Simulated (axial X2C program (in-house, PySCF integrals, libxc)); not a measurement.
## Spin–orbit effects down a group: molecules with C, MP2

Computed with an in-house relativistic program for diatomic molecules, spin-free (one-electron X2C) or two-component (2c: spin–orbit coupling with atomic mean-field Coulomb and Gaunt terms, which also bring small scalar terms), in Dyall basis sets with cores contracted in-house; open shells are unrestricted.

Basis sets: C dyall-v3z, Cs dyall-cv3z, Fr dyall-cv3z, K dyall-cv3z, Li dyall-cv3z, Na dyall-cv3z, Rb dyall-cv3z. Frozen shells (counts by l): LiC C 1s, Li 1s, 5 electrons correlated; NaC Na 1s, C 1s, 13 electrons correlated; KC K 2s1p, C 1s, 13 electrons correlated; RbC Rb 3s2p1d, C 1s, 13 electrons correlated; CsC Cs 4s3p2d, C 1s, 13 electrons correlated; FrC Fr 5s4p3d1f, C 1s, 13 electrons correlated. Where the outer core of a metal is frozen, bonds come out longer and ionisation energies lower. Frozen cores can differ along the series, which adds to the trend.

```json
{"molecule": "LiC", "spin-free state": "M_S = 3/2, Λ = 0", "Re (Å)": "1.893", "ωe (cm⁻¹)": "691.8", "De (eV)": "2.61", "2c state": "Ω = 3/2", "Re 2c (Å)": "1.893", "ωe 2c (cm⁻¹)": "691.7", "De 2c (eV)": "2.61"}
{"molecule": "NaC", "spin-free state": "M_S = 3/2, Λ = 0", "Re (Å)": "2.223", "ωe (cm⁻¹)": "450.7", "De (eV)": "1.97", "2c state": "Ω = 3/2", "Re 2c (Å)": "2.223", "ωe 2c (cm⁻¹)": "450.7", "De 2c (eV)": "1.97"}
{"molecule": "KC", "spin-free state": "M_S = 3/2, Λ = 0", "Re (Å)": "2.524", "ωe (cm⁻¹)": "367.9", "De (eV)": "2.07", "2c state": "Ω = 3/2", "Re 2c (Å)": "2.524", "ωe 2c (cm⁻¹)": "367.9", "De 2c (eV)": "2.07"}
{"molecule": "RbC", "spin-free state": "M_S = 3/2, Λ = 0", "Re (Å)": "2.637", "ωe (cm⁻¹)": "331.2", "De (eV)": "2.07", "2c state": "Ω = 3/2", "Re 2c (Å)": "2.637", "ωe 2c (cm⁻¹)": "331.2", "De 2c (eV)": "2.07"}
{"molecule": "CsC", "spin-free state": "M_S = 3/2, Λ = 0", "Re (Å)": "2.743", "ωe (cm⁻¹)": "310.6", "De (eV)": "2.23", "2c state": "Ω = 3/2", "Re 2c (Å)": "2.742", "ωe 2c (cm⁻¹)": "310.8", "De 2c (eV)": "2.23"}
{"molecule": "FrC", "spin-free state": "M_S = 3/2, Λ = 0", "Re (Å)": "2.805", "ωe (cm⁻¹)": "303.0", "De (eV)": "2.04", "2c state": "Ω = 3/2", "Re 2c (Å)": "2.798", "ωe 2c (cm⁻¹)": "304.9", "De 2c (eV)": "2.05"}
```

Each entry is the lowest single determinant of a limited PBE0 search at one distance. De goes to single-determinant-based atoms at the same level (for ions the charge split of lowest energy) and is withheld (n/a) where an atom does not fit its ground term or J level. Main or longest-lived isotopes. One determinant is a doubtful description, or other states lie close, for LiC, NaC, KC, RbC, CsC, FrC; these need not be ground states, and all values refer to the states named. With several unpaired electrons the Ω given is that of one determinant, not necessarily of the lowest component. Some light 2c atoms are not at their ground J level, so De misses part of their lowering (0.04 eV or less).

Cost: 12 timed runs behind this (inputs of 2 atoms) took 0.47 to 15 s of wall time each (median 4 s), on one thread of various AMD EPYC and Arm Neoverse processors (where recorded). Some hosts were shared with other jobs.
